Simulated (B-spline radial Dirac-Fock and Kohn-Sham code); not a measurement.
**Auger decay of the 2s hole in Cm³⁺**

System: Cm³⁺, configuration 1s2 2s2 2p6 3s2 3p6 3d10 4s2 4p6 4d10 4f14 5s2 5p6 5d10 5f7 6s2 6p6.

These are calculated numbers from a radial finite-basis atomic code; the model is independent-particle rates on relativistic LDA orbitals of the hole state (multipoles up to L = 3, Coulomb Auger matrix elements, transition energies from Dirac-Fock). Kinetic energies are configuration averages from the vacuum level; the two-hole energies are estimated from single-hole states.

| transition | kinetic energy (eV) | width (meV) | share (%) |
| --- | --- | --- | --- |
| L1-L2N6 | 310.4 | 199 | 1.4 |
| L1-L2N7 | 325.3 | 266 | 1.9 |
| L1-L2O1 | 426.6 | 89.2 | 0.6 |
| L1-L3M3 | 556.6 | 432 | 3.1 |
| L1-L3M4 | 1153.5 | 3410 | 24.7 |
| L1-L3M5 | 1381.3 | 4090 | 29.7 |
| L1-L3N1 | 3777.2 | 252 | 1.8 |
| L1-L3N2 | 3957.2 | 101 | 0.7 |
| L1-L3N3 | 4261.3 | 117 | 0.8 |
| L1-L3N4 | 4548.0 | 544 | 3.9 |
| L1-L3N5 | 4605.0 | 635 | 4.6 |
| L1-L3N6 | 4992.1 | 341 | 2.5 |
| L1-L3N7 | 5007.1 | 405 | 2.9 |
| L1-L3O4 | 5374.4 | 108 | 0.8 |
| L1-L3O5 | 5386.3 | 124 | 0.9 |
| L1-M1M1 | 11704.1 | 85.6 | 0.6 |
| L1-M1M2 | 12117.3 | 181 | 1.3 |
| L1-M1M3 | 13225.5 | 251 | 1.8 |
| L1-M1M4 | 13826.2 | 182 | 1.3 |
| L1-M1M5 | 14043.6 | 212 | 1.5 |
| L1-M2M5 | 14434.9 | 91.5 | 0.7 |
| L1-M4M5 | 16151.0 | 284 | 2.1 |
| L1-M5M5 | 16370.3 | 72.2 | 0.5 |
| L1-M1N3 | 16891.5 | 66.1 | 0.5 |

Coster-Kronig rates are the weakest part of this model and often come out 1.5 to 2.5 times too large. The listed channels hold 91 % of the non-radiative rate. Summed by principal shells, of 13.8 eV in all: LLM 57.5 %, LLN 20.7 %, LMM 10.3 %, LLO 4.7 %, LMN 4.6 %, LMO 1.0 %.
